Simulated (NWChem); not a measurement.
```csv
,SMILES,formula,geometry optimised at
A,[NH3]->[AuH],AuNH4,PBE0/def2-SVP
B,C[Te]Cl,CH3ClTe,PBE0/def2-SVP
C,[NH2][SnH]([NH2])[NH2],SnN3H7,PBE-D3(BJ)/def2-SVP
D,[O+]#[C-]->[CuH],CHCuO,PBE0/def2-SVP
```

### Question
Rank by dipole moment, lowest first, as NWChem gives it at PBE/def2-SVP; def2 core potentials past Kr. Flexible species stand in one conformer each, which need not be the lowest.

### Answer
C (1.37 D), B (2.44 D), D (2.95 D), A (5.98 D)
